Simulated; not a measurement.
Charge is removed step by step from the 1s level of the boron ion B+, starting from [He] 2s2. All-electron calculation, non-relativistic Kohn-Sham, PBE, spin-unpolarised, spherical densities, point nucleus. Program: a radial shooting solver on a logarithmic mesh with Libxc functionals. At the starting occupation the eigenvalue is -193.57 eV. Estimate the energy to remove one whole electron from this level, the eigenvalue at the end, and how far E(n) bends from a straight line.

Answer. Delta-SCF 223.58 eV; final eigenvalue -254.33 eV; the deviation from the straight line is -7.609 eV at 0.5 electron removed, the largest on the grid computed. Slater's transition state (half an electron removed) gives 223.39 eV. Integrating minus the eigenvalue over the occupation (Janak's theorem) gives 223.58 eV. The mean slope of the eigenvalue, de/dn, is 60.8 eV per electron.

Cost: 9 timed runs behind this took 0.03 s of wall time each, on one thread (processor not recorded).
